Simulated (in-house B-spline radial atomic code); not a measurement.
Orbital energies and mean radii along the 76-electron series, configuration 1s2 2s2 2p6 3s2 3p6 3d10 4s2 4p6 4d10 4f14 5s2 5p6 5d3/2(4) 5d5/2(4). The effective charge is n√(-2ε), a non-relativistic measure. Computed with a B-spline radial code for spherical atoms: Dirac-Hartree-Fock, jj configuration that fills j = l - 1/2 first, finite nuclei.

For ions that NIST doesn't list, the configuration is carried over from the isoelectronic series.

```
  ion    Z  energy of 5p3/2 (Eh)  mean radius of 5p3/2 (bohr)  energy of 5d3/2 (Eh)  mean radius of 5d3/2 (bohr)  energy of 5d5/2 (Eh)  mean radius of 5d5/2 (bohr)  effective charge of 5p3/2
Sg30+  106               -41.994                      0.56346               -36.314                      0.58432               -35.295                       0.6018                     45.823
Bh31+  107               -44.044                      0.55373               -38.227                      0.57309               -37.144                      0.59047                     46.928
Hs32+  108               -46.138                      0.54433               -40.185                      0.56229               -39.033                      0.57959                      48.03
Mt33+  109                     ?                            ?                     ?                            ?                     ?                            ?                          ?
Ds34+  110                     ?                            ?                     ?                            ?                     ?                            ?                          ?
Rg35+  111               -52.691                      0.51795               -46.325                      0.53225               -44.951                      0.54935                     51.328
Cn36+  112               -54.965                      0.50971               -48.461                      0.52294               -47.006                      0.53999                     52.424
Fl38+  114               -59.648                      0.49398               -52.866                      0.50528               -51.241                      0.52225                     54.612
Mc39+  115               -62.057                      0.48647               -55.136                       0.4969                -53.42                      0.51384                     55.703
Lv40+  116               -64.512                      0.47917               -57.451                      0.48878               -55.641                      0.50569                     56.794
Ts41+  117                     ?                            ?                     ?                            ?                     ?                            ?                          ?
Og42+  118               -69.556                      0.46522               -62.214                      0.47331               -60.205                      0.49019                     58.973
```

(1) Fill in the row of Mt33+.

(2) Fill in the row of Ds34+.

(3) Fill in the row of Ts41+.

(4) How does the screening of 5p3/2 change?

Results:

(1) energy of 5p3/2 (Eh): -48.278; mean radius of 5p3/2 (bohr): 0.53524; energy of 5d3/2 (Eh): -42.187; mean radius of 5d3/2 (bohr): 0.5519; energy of 5d5/2 (Eh): -40.964; mean radius of 5d5/2 (bohr): 0.56912; effective charge of 5p3/2: 49.131.

(2) energy of 5p3/2 (Eh): -50.462; mean radius of 5p3/2 (bohr): 0.52645; energy of 5d3/2 (Eh): -44.234; mean radius of 5d3/2 (bohr): 0.54189; energy of 5d5/2 (Eh): -42.937; mean radius of 5d5/2 (bohr): 0.55905; effective charge of 5p3/2: 50.23.

(3) energy of 5p3/2 (Eh): -67.011; mean radius of 5p3/2 (bohr): 0.47209; energy of 5d3/2 (Eh): -59.81; mean radius of 5d3/2 (bohr): 0.48092; energy of 5d5/2 (Eh): -57.902; mean radius of 5d5/2 (bohr): 0.49782; effective charge of 5p3/2: 57.884.

(4) Z less the effective charge goes from 60.18 at Z = 106 to 59.03 at Z = 118.

Time and hardware: 12 timed runs behind this needed 0.69 to 1.2 s of wall time each (median 1.1 s), on one thread (processor not recorded).
